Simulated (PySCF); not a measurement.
## Levels of Md(72+) from EOM-EA-GCCSD

Reference: closed-shell Md(73+), [Ar] 3d10; one electron is added. Calculated with PySCF 2.14, two-component X2C-1e with screened spin-orbit coupling, an uncontracted even-tempered set (17 s from 9.7 bohr⁻², ratio 2.6; 15 p from 13 bohr⁻², ratio 2.6; 10 d from 13 bohr⁻², ratio 2.6; 5 f from 13 bohr⁻², ratio 2.8); frozen [Ar]; the 94 highest virtual spinors dropped; of the others 70 kept and the rest restored at second order. No Breit or QED terms. Binding energies in eV.

```tsv
level	Koopmans
4s1/2	6030.9
4p1/2	5853.4
4p3/2	5298.1
```

(1) How does correlation move these levels?

For comparison, the ionisation energy of Md(72+) is 6030 ± 70 eV (theoretical estimate listed by NIST; NIST Atomic Spectra Database, ionization energies).

Answers

(1) 4s1/2: second order 6032.6, EOM-CCSD 6032.6; 4p1/2: second order 5855.2, EOM-CCSD 5855.2; 4p3/2: second order 5299.4, EOM-CCSD 5299.4.

Cost: the PySCF run behind this took 11 s (wall time) on one thread of Arm Neoverse V2. The host was shared with other jobs. Work shared with other runs, such as the integrals, isn't counted.
